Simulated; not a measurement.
Ideal-gas functions of CH₂ClNOSi, SMILES `O=C=N[SiH2]Cl` at 800 K and 1 bar, from a frequency run at PBE0-D4/def2-TZVP.

Molar mass 107.57 g/mol, point group Cs (symmetry number 1), electronic degeneracy 1, moments of inertia 69.069, 327.425, 390.442 u Å². Harmonic wavenumbers (cm⁻¹, unscaled): 36, 44, 250, 544, 622, 623, 634, 674, 736, 890, 960, 1523, 2274, 2281, 2419.

Use S(trans) = R[1.5 ln M + 2.5 ln T − 1.1517]; rotational temperatures θ = 24.2544 K / I; S(rot) = R[ln(√π/σ · √(T³/θAθBθC)) + 1.5]; for each mode x = 1.438777 ν̃/T, S = R[x/(eˣ − 1) − ln(1 − e⁻ˣ)] and H = RT x/(eˣ − 1); 1 cm⁻¹ = 0.0119627 kJ/mol; R = 8.31446 J/(mol·K).

By hand: the entropy, in J/(mol·K).

Translation 187.7. Rotation: θ = 0.3512, 0.0741, 0.0621 K, giving 127.3. Vibration, mode by mode: 31.08, 29.41, 15.03, 8.82, 7.80, 7.79, 7.66, 7.21, 6.56, 5.24, 4.74, 2.13, 0.72, 0.71, 0.58, in all 135.5. Electronic 0.0. Sum 450.5 J/(mol·K).

By hand: H − E and G − E in kJ/mol, counted from the electronic energy.

Zero-point energy ½ × 14510 × 0.0119627 = 86.8; thermal vibration 47.1; translation, rotation and pV give 4 RT = 26.6. H − E = 160.5 kJ/mol, and G − E = 160.5 − 800 × 450.5/1000 = -199.9 kJ/mol.

Vibration gives 30 % of the entropy, 60.5 J/(mol·K) of it from the modes under 150 cm⁻¹: soft modes count most, and the harmonic formula is weakest for them. The sum counts one conformer and one mirror image; others add a mixing term.

Wall times of runs on this molecule (7 atoms): PBE0-D4/def2-TZVP relaxation, 85 s; PBE0-D4/def2-TZVP vibrational analysis, 3 min. They ran on 2 threads (processor not recorded). The program was a development build.
